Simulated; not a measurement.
Values are calculated unless marked as measured or tabulated.
Species: Ds. Configuration: [Rn] 5f14 6d9 7s1 (a chosen configuration; the ground configuration is not known). Code: a radial shooting solver on a logarithmic mesh with Libxc functionals. Model: Dirac Kohn-Sham, PBE, spin-unpolarised, spherical densities, finite nucleus; open shells fill j = l - 1/2 first; Fermi nuclear charge, rms radius 6.05 fm (estimated from 0.836 A^(1/3) + 0.57 fm).

Spin-orbit splittings of the eigenvalues, e(l+1/2) - e(l-1/2), with zeta = 2 splitting/(2l+1) and mean radii in bohr:

shell  occ.  splitting (eV)  zeta (eV)  <r> j=l-1/2  <r> j=l+1/2
2p        6            9784       6523      0.03253      0.04556
3p        6            2355       1570       0.1021       0.1253
3d       10           411.8      164.7       0.1069       0.1133
4p        6           665.7      443.8       0.2324       0.2750
4d       10           109.6      43.86       0.2666       0.2781
4f       14           32.00      9.143       0.2577       0.2630
5p        6           187.3      124.9       0.4791       0.5640
5d       10           26.81      10.72       0.5996       0.6257
5f       14           5.355      1.530       0.7449       0.7636
6p        6           36.45      24.30        1.052        1.299
6d        9           2.396     0.9584        1.841        2.036

Cost: the calculation behind this took 0.3 s of wall time on one thread of Arm Neoverse N1. The host was shared with other jobs.
